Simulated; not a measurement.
Consider the redistribution: `[CH3][GaH][O][InH2]` + `BN[SiH3]` → `B[NH][GaH][CH3]` + `[SiH3][O][InH2]`.

Gas-phase electronic energies from the program, PBE0-D4/def2-TZVP geometries. CCSD(T)/CBS is the MP2 limit (def2-TZVPP, def2-QZVPP) plus CCSD(T) − MP2 in def2-TZVPP, frozen cores. DFT in def2-TZVPP. B3LYP here is the variant with VWN-RPA as its local correlation; programs differ in this. HSE06 is defined as in plane-wave codes. def2 core potentials past Kr. For Ga, In outer-core shells are correlated without core-valence functions, which leaves a few kJ/mol of doubt a bond. Scalar relativity is left out up to krypton. One conformer a species, not always the lowest.

```tsv
level	ΔE (kJ/mol)	difference from CCSD(T)/CBS
LDA (SPW92)	-33.4	6.8
PBE-D4	-32.8	7.4
revPBE-D4	-32.9	7.3
BLYP-D4	-33.9	6.3
r2SCAN-D4	-38.3	1.9
B97M-V	-39.3	0.9
PBE0-D4	-38.8	1.4
r2SCANh-D4	-40.0	0.2
r2SCAN0-D4	-42.5	-2.3
HSE06-D4	-38.7	1.5
BHLYP-D4	-44.5	-4.3
CAM-B3LYP-D4	-40.7	-0.5
ωB97X-V	-39.8	0.4
B2PLYP	-37.3	2.9
PBE-QIDH	-40.2	0.0
PBE	-32.8	7.4
revPBE	-32.9	7.3
BLYP	-33.9	6.3
r2SCAN	-38.3	1.9
PBE0	-38.8	1.4
B3LYP	-38.9	1.3
r2SCANh	-40.0	0.2
r2SCAN0	-42.5	-2.3
BHLYP	-44.9	-4.7
CAM-B3LYP	-40.7	-0.5
RPA@PBE/def2-TZVPP	-38.4	1.8
HF/def2-SVP	-42.7	-2.5
MP2/def2-SVP	-28.5	11.7
CCSD/def2-SVP	-31.5	8.7
CCSD(T)/def2-SVP	-28.5	11.7
HF/def2-TZVPP	-51.3	-11.1
MP2/def2-TZVPP	-38.0	2.2
SCS-MP2/def2-TZVPP	-39.3	0.9
CCSD/def2-TZVPP	-42.5	-2.3
CCSD(T)/def2-TZVPP	-39.5	0.7
MP2/def2-QZVPP	-38.5	1.7
SCS-MP2/def2-QZVPP	-39.7	0.5
HF/CBS(def2)	-51.5	-11.3
MP2/CBS(def2)	-38.8	1.4
CCSD/CBS(def2)	-43.3	-3.1
CCSD(T)/CBS	-40.2	0
```

Largest T1 diagnostic among the species: 0.016.

Leaving LDA and LC-ωPBE aside and taking each functional with its dispersion term where it has one, the values spread over 11.7 kJ/mol, from BHLYP-D4 to PBE-D4. From r2SCAN to r2SCAN0 (25 % exact exchange), in def2-TZVPP and without D4, ΔE moves by −4.2 kJ/mol. At CCSD(T), def2-SVP lies +11.7 kJ/mol from the extrapolated value and def2-TZVPP +0.7 kJ/mol.

CCSD(T)/CBS has its own doubt, a few kJ/mol and more with outer-core shells, so smaller differences from it don't rank the levels.

Wall-clock times of runs on species here (8 to 11 atoms): revPBE-D4/def2-TZVPP single point (4 runs), 0.85 to 2.7 s each; LC-wPBE/def2-TZVPP single point (4 runs), 1.1 to 3.6 s each; r2SCAN0-D4/def2-TZVPP single point (4 runs), 1.8 to 6 s each; r2SCAN-D4/def2-TZVPP single point (4 runs), 1.9 to 6.5 s each; MP2/def2-QZVPP single point (4 runs), 6 to 26 s each; CCSD(T)/def2-TZVPP single point (4 runs), 13 s to 4.6 min each. They ran on 2 to 4 threads of various AMD EPYC and Arm Neoverse processors (where recorded). Some hosts were shared, so the times are rough. The program was a development build.
